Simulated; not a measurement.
Values are calculated unless marked as measured or tabulated.
All-electron atom: the actinium ion Ac0.25+ in [Hg] 6p(1/2: 2, 3/2: 3.75) 6d1 7s2 (fractional occupations, a model configuration).

Level of theory: Dirac Kohn-Sham, PBE, spin-unpolarised, spherical densities, finite nucleus; open shells fill j = l - 1/2 first; Fermi nuclear charge, rms radius 5.6697 fm (a radial shooting solver on a logarithmic mesh with Libxc functionals).

Energy parts (Ry):
part                        energy
total                  -51546.5889
kinetic                 62003.6417
electron-nucleus      -132009.4691
Hartree                 19359.7956
exchange-correlation     -900.5570

Orbitals (lengths in bohr, moments of r in powers of bohr; r(max) is where P^2 peaks; r(90%) holds 90 % of the orbital's charge):
orbital,occ.,eigenvalue (Ry),r(90%),r(max),small-component weight
1s1/2,2,-7846.650,0.0265,0.008617,1.18e-01
2s1/2,2,-1447.270,0.0938,0.05105,2.76e-02
2p1/2,2,-1395.172,0.0815,0.03672,2.77e-02
2p3/2,4,-1156.341,0.0945,0.04527,2.38e-02
3s1/2,2,-360.9507,0.228,0.1439,9.42e-03
3p1/2,2,-337.0356,0.220,0.1334,9.38e-03
3p3/2,4,-282.5036,0.244,0.1504,8.22e-03
3d3/2,4,-243.7442,0.219,0.1160,8.11e-03
3d5/2,6,-232.4917,0.226,0.1206,7.81e-03
4s1/2,2,-89.77625,0.484,0.3210,3.37e-03
4p1/2,2,-79.06590,0.488,0.3172,3.27e-03
4p3/2,4,-65.09785,0.538,0.3507,2.82e-03
4d3/2,4,-47.79147,0.550,0.3393,2.61e-03
4d5/2,6,-45.20137,0.566,0.3491,2.50e-03
4f5/2,6,-22.52541,0.587,0.3000,2.16e-03
4f7/2,8,-21.87307,0.595,0.3043,2.11e-03
5s1/2,2,-19.35748,1.01,0.6754,1.03e-03
5p1/2,2,-15.32044,1.07,0.6979,9.44e-04
5p3/2,4,-12.18854,1.18,0.7699,7.96e-04
5d3/2,4,-6.28438,1.38,0.8439,6.11e-04
5d5/2,6,-5.83063,1.42,0.8684,5.79e-04
6s1/2,2,-3.10796,2.28,1.465,2.43e-04
6p1/2,2,-1.98521,2.60,1.611,1.91e-04
6p3/2,3.75,-1.48761,2.95,1.804,1.50e-04
6d3/2,1,-0.29419,5.07,2.541,5.76e-05
6d5/2,0,-0.26329,5.35,2.661,5.19e-05
7s1/2,2,-0.38566,6.08,3.688,3.49e-05

The highest occupied level is 6d3/2 at -4.003 eV. The electron density at the nucleus is 4.846e+06 e/bohr^3. The density falls to 0.001 e/bohr^3 at r = 5.44 bohr.

Time and hardware: the run behind this took 0.21 s on one thread (processor not recorded).
